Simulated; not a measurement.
Os(Cp)2 (C10H10Os), SMILES [Os+2].c1cc[cH-]c1.c1[cH-]ccc1 (of its parts, which are bonded in the computed structure), neutral, multiplicity 1.

The structure is a stationary point at PBE0-D3(BJ)/def2-SVP. The spin state was assumed, not searched. The isomer is the one that the SMILES or the coordinates give; other isomers of the formula were not compared. The def2 effective core potentials stand for the cores of Os; spin–orbit coupling is left out.

Two levels are set side by side: PBE/def2-SVPD and PBE0/def2-SVPD. Energy differences of separate SCF runs at the same geometry; the states with an electron removed or added have multiplicity 2 and 2. Differences are taken from unrounded values.

```tsv
quantity	PBE0
vertical ionisation energy (eV)	7.28
vertical singlet–triplet gap (eV)	4.08
```

What does PBE give, and how far is it from PBE0? (An estimate is asked for; the answer gives what the named calculation found.)


```json
[
 {"quantity": "vertical ionisation energy (eV)", "PBE": "7.33", "PBE minus PBE0": "0.05"},
 {"quantity": "vertical singlet–triplet gap (eV)", "PBE": "4.13", "PBE minus PBE0": "0.05"}
]
```

On these quantities the two levels nearly agree.
